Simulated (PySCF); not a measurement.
Isomers of C7H7F3N2.

All values: PBE0/pcSseg-1 (PySCF) at GFN2-xTB geometries, gas phase, one conformer each.

Question: Rank by HOMO energy, lowest first.
A. `[CH3:1][CH2:2][c:3]1[n:4][n:5][cH:6][cH:7][c:8]1[C:9]([F:10])([F:11])[F:12]` with C1–C2–C3–N4 -83°
B. `[CH2:1]=[CH:2][CH2:3][n:4]1[n:5][cH:6][cH:7][c:8]1[C:9]([F:10])([F:11])[F:12]` with C1–C2–C3–N4 -129°, C2–C3–N4–N5 -115°
C. `[CH2:1]=[CH:2][C:3]([CH:4]=[CH2:5])=[N:6]/[N:7]=[CH:8]/[C:9]([F:10])([F:11])[F:12]` with C1–C2–C3–C4 15°, C2–C3–C4–C5 -178°, C3–N6–N7–C8 107°
D. `[F:1][C:2]([F:3])([F:4])[c:5]1[cH:6][cH:7][n:8][n:9]1[CH:10]1[CH2:11][CH2:12]1` with N8–N9–C10–C11 -52°

Answer: B (-7.71 eV), D (-7.36 eV), A (-7.01 eV), C (-6.81 eV).

All values together:

```json
{"SMILES": "FC(F)(F)c1ccnn1C1CC1", "μ (D)": "1.03", "HOMO (eV)": "-7.36", "LUMO (eV)": "-0.46", "lowest IAO charge (e)": "-0.294 (C)", "highest IAO charge (e)": "+0.799 (C)", "lowest Hirshfeld charge (e)": "-0.112 (N)", "highest Hirshfeld charge (e)": "+0.259 (C)"}
{"SMILES": "C=CC(C=C)=N/N=C/C(F)(F)F", "μ (D)": "3.99", "HOMO (eV)": "-6.81", "LUMO (eV)": "-2.04", "lowest IAO charge (e)": "-0.293 (C)", "highest IAO charge (e)": "+0.801 (C)", "lowest Hirshfeld charge (e)": "-0.112 (F)", "highest Hirshfeld charge (e)": "+0.249 (C)"}
{"SMILES": "CCc1nnccc1C(F)(F)F", "μ (D)": "1.80", "HOMO (eV)": "-7.01", "LUMO (eV)": "-2.02", "lowest IAO charge (e)": "-0.413 (C)", "highest IAO charge (e)": "+0.802 (C)", "lowest Hirshfeld charge (e)": "-0.116 (C)", "highest Hirshfeld charge (e)": "+0.266 (C)"}
{"SMILES": "C=CCn1nccc1C(F)(F)F", "μ (D)": "0.67", "HOMO (eV)": "-7.71", "LUMO (eV)": "-0.48", "lowest IAO charge (e)": "-0.296 (C)", "highest IAO charge (e)": "+0.800 (C)", "lowest Hirshfeld charge (e)": "-0.131 (N)", "highest Hirshfeld charge (e)": "+0.260 (C)"}
```

Conformers: `[F:1][C:2]([F:3])([F:4])[c:5]1[cH:6][cH:7][n:8][n:9]1[CH:10]1[CH2:11][CH2:12]1` with N8–N9–C10–C11 -52°; `[CH2:1]=[CH:2][C:3]([CH:4]=[CH2:5])=[N:6]/[N:7]=[CH:8]/[C:9]([F:10])([F:11])[F:12]` with C1–C2–C3–C4 15°, C2–C3–C4–C5 -178°, C3–N6–N7–C8 107°; `[CH3:1][CH2:2][c:3]1[n:4][n:5][cH:6][cH:7][c:8]1[C:9]([F:10])([F:11])[F:12]` with C1–C2–C3–N4 -83°; `[CH2:1]=[CH:2][CH2:3][n:4]1[n:5][cH:6][cH:7][c:8]1[C:9]([F:10])([F:11])[F:12]` with C1–C2–C3–N4 -129°, C2–C3–N4–N5 -115°.

Run times: 4 timed runs behind this (PBE0/pcSseg-1 NMR shielding; inputs of 19 atoms) took 48 s to 2.7 min of wall time each, on one thread of Arm Neoverse V2 (where recorded). Some hosts were shared with other jobs.
